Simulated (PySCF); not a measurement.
C₂H₇FSi₃, SMILES F[SiH2]C#C[SiH2][SiH3].

Coordinates come from a r2SCAN-D4/def2-SVP optimisation. This is a generated structure with no PubChem entry under its InChIKey; it may be hypothetical.

Vertical ionisation energy (IE) and electron affinity (EA) in eV. Rows of orbital energies are one-electron estimates. Where ΔSCF, EOM or ADC give a negative EA the extra electron is unbound and the value depends on the basis.

```csv
level,IE,EA
"−ε(HOMO), −ε(LUMO), HF/def2-TZVP (PySCF)",10.56,-2.05
"−ε(HOMO), −ε(LUMO), PBE/def2-TZVP (PySCF)",6.98,2.25
```
